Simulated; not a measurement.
Reactions of C3H11BSi (`CB(C)C[SiH3]`).

Calculated with an electronic-structure code (gas phase, PBE0-D4/def2-TZVP geometries, no zero-point term in ΔE). CCSD(T)/CBS is the MP2 limit (def2-TZVPP, def2-QZVPP) plus CCSD(T) − MP2 in def2-TZVPP, frozen cores. This one scheme is used for every species. Triplets are unrestricted, without spin–orbit coupling. For Se outer-core shells are correlated without core-valence functions, which leaves a few kJ/mol of doubt a bond. Scalar relativity is left out up to krypton. One conformer a species, not always the lowest.

**Question.** Order these by ΔE at CCSD(T)/CBS, lowest first. (An estimate is asked.)
A. `CB(C)C[SiH3]` → `CB(C)[SiH3]` + `[CH2]` (triplet)
B. `CB(C)C[SiH3]` → `CB(C)C` + `[SiH2]`
C. `CB(C)C[SiH3]` + `BOB(F)S` → `BB(C)C[SiH3]` + `COB(F)S`
D. `CB(C)C[SiH3]` + `O=CO` → `CB(C)OC=O` + `C[SiH3]`
E. `CB(C)C[SiH3]` + H₂ → `CBC` + `C[SiH3]`
F. `CB(C)C[SiH3]` + `CC[SeH]` → `CC[Se][SiH3]` + `CB(C)C`
G. `CB(C)C[SiH3]` + H₂O → `CB(C)CO` + SiH₄
H. `CB(C)C[SiH3]` + `[NH2][AlH][Cl]` → `[SiH3][NH][AlH][Cl]` + `CB(C)C`

**Answer.** D (-91.1 kJ/mol), F (-47.2 kJ/mol), H (-37.6 kJ/mol), E (+2.5 kJ/mol), G (+117.5 kJ/mol), C (+233.2 kJ/mol), B (+249.4 kJ/mol), A (+517.1 kJ/mol).

Largest T1 diagnostic: 0.016, for `O=CO`.

Wall times of runs on species here (2 to 16 atoms): PBE0-D4/def2-TZVPP single point (20 runs), 0.05 to 5.5 s each; PBE0-D4/def2-TZVP vibrational analysis (17 runs), 0.15 s to 4.9 min each. They ran on 2 to 4 threads of various AMD EPYC, Arm Neoverse and Intel Xeon processors (where recorded). Some hosts were shared, and the program was a development build.
